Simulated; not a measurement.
The first iterations of a band of ClFH4HfO3 (10 atoms, charge 0, multiplicity 1).

All numbers below come from RKS B3LYP-D4/def2-SVP.

```
movable images  : 7
climbing image  : yes
spring          : 5.0 eV/Å²
optimiser       : quadratic models (default)
start path      : through a guess of the saddle point
force threshold : 0.03 eV/Å
iteration limit : 60
end points      : relaxed
```

Initial state:

```xyz
10
Properties=species:S:1:pos:R:3
Hf 0.012 -0.136 0.170
Cl 0.031 0.481 2.521
F 1.604 0.226 -0.855
O -1.211 1.177 -0.518
H -1.784 1.898 -0.780
O -0.932 -1.804 -0.325
H -1.723 -1.933 -0.859
O 1.261 -1.922 1.102
H 0.735 -2.712 0.891
H 1.334 -1.873 2.068
```

Final state:

```xyz
10
Properties=species:S:1:pos:R:3
Hf 0.117 -0.582 -0.468
Cl -0.935 -0.742 2.887
F 1.165 -0.640 -2.083
O -0.420 1.250 -0.209
H -0.836 2.040 0.139
O -1.353 -1.802 -0.712
H -2.159 -2.313 -0.634
O 1.326 -1.199 0.995
H 2.189 -1.584 1.175
H 0.234 -1.028 2.326
```

| iteration | highest image above the first end (eV) | largest band force component (eV/Å) |
| --- | --- | --- |
| 1 | 11.661 | 66.773 |
| 2 | 2.473 | 12.397 |
| 3 | 1.581 | 6.906 |
| 4 | 1.243 | 2.679 |
| 5 | 1.139 | 1.849 |
| 6 | 1.063 | 1.007 |
| 7 | 1.037 | 0.812 |
| 8 | 0.978 | 1.678 |
| 9 | 0.928 | 0.608 |

Problem. Does the band converge within its limit, and where does its top end?

Solution. The forces met the threshold. It ended after 27 iterations with the highest image 0.896 eV above the first end. Beside the main top the profile has a ripple of under 15 meV (maxima at images 2, 7), which may be a very shallow well or noise. A vibrational analysis at the climbing image gives one clearly imaginary mode, 124i cm⁻¹: a first-order saddle point. The orbitals stay closed-shell, which can raise the energy where a bond breaks towards radicals; this wasn't checked here.

Time of the run: 7.6 min on 4 threads of Arm Neoverse V2, on a shared host, peak memory 0.33 GiB.
